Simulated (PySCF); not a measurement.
# The second ionisation energy along the 6p block

Calculated with PySCF 2.14 from differences of total energies of unrestricted determinants, without spin-orbit coupling. Values in eV. The last column holds reference values (NIST; (s) semi-empirical, (t) theoretical, else measured). Unmarked ones compare directly (S terms, centres of terms, or small fine structure); those marked * lie between the lowest fine-structure levels and include a spin-orbit shift.

```json
{"element": "Tl (aug-cc-pVQZ-PP with one added diffuse shell each of s, p, d, f, g type with ECP60MDF, ECP)", "configurations": "[Xe] 4f14 5d10 6s2 → [Xe] 4f14 5d10 6s1", "UHF": "18.363", "LDA": "20.973", "PBE": "20.506", "PBE0": "20.189", "r2SCAN": "20.321", "MP2 (valence)": "18.937", "reference": "20.428"}
{"element": "Pb (aug-cc-pVQZ-PP with one added diffuse shell each of s, p, d, f, g type with ECP60MDF, ECP)", "configurations": "[Xe] 4f14 5d10 6s2 6p1 → [Xe] 4f14 5d10 6s2", "UHF": "13.210", "LDA": "13.917", "PBE": "13.709", "PBE0": "13.737", "r2SCAN": "13.810", "MP2 (valence)": "13.422", "reference": "13.869"}
{"element": "Bi (aug-cc-pVQZ-PP with one added diffuse shell each of s, p, d, f, g type with ECP60MDF, ECP)", "configurations": "[Xe] 4f14 5d10 6s2 6p2 → [Xe] 4f14 5d10 6s2 6p1", "UHF": "15.308", "LDA": "15.979", "PBE": "15.762", "PBE0": "15.822", "r2SCAN": "15.912", "MP2 (valence)": "15.613", "reference": "16.703 *"}
{"element": "Po (aug-cc-pVQZ-PP with one added diffuse shell each of s, p, d, f, g type with ECP60MDF, ECP)", "configurations": "[Xe] 4f14 5d10 6s2 6p3 → [Xe] 4f14 5d10 6s2 6p2", "UHF": "17.467", "LDA": "18.038", "PBE": "17.830", "PBE0": "17.933", "r2SCAN": "18.068", "MP2 (valence)": "17.861", "reference": "19.3 ± 1.7 (s) *"}
{"element": "At (aug-cc-pVQZ-PP with one added diffuse shell each of s, p, d, f, g type with ECP60MDF, ECP)", "configurations": "[Xe] 4f14 5d10 6s2 6p4 → [Xe] 4f14 5d10 6s2 6p3", "UHF": "16.641", "LDA": "18.063", "PBE": "17.720", "PBE0": "17.721", "r2SCAN": "17.673", "MP2 (valence)": "17.375", "reference": "17.88 ± 0.02 (s) *"}
{"element": "Rn (aug-cc-pVQZ-PP with one added diffuse shell each of s, p, d, f, g type with ECP60MDF, ECP)", "configurations": "[Xe] 4f14 5d10 6s2 6p5 → [Xe] 4f14 5d10 6s2 6p4", "UHF": "18.833", "LDA": "20.162", "PBE": "19.818", "PBE0": "19.857", "r2SCAN": "19.814", "MP2 (valence)": "19.644", "reference": "18.99 ± 0.06 (t) *"}
```

For Bi, Po, At, Rn a determinant mixes LS terms or the coupling is close to jj, so these rows are model values.

"Valence" correlates the outer s and p shells and, in groups 3 to 12 and the f block, the outer d or f shell, open or full, or the next shell where the ion has no valence electron left; the wider scheme adds the next inner shell.
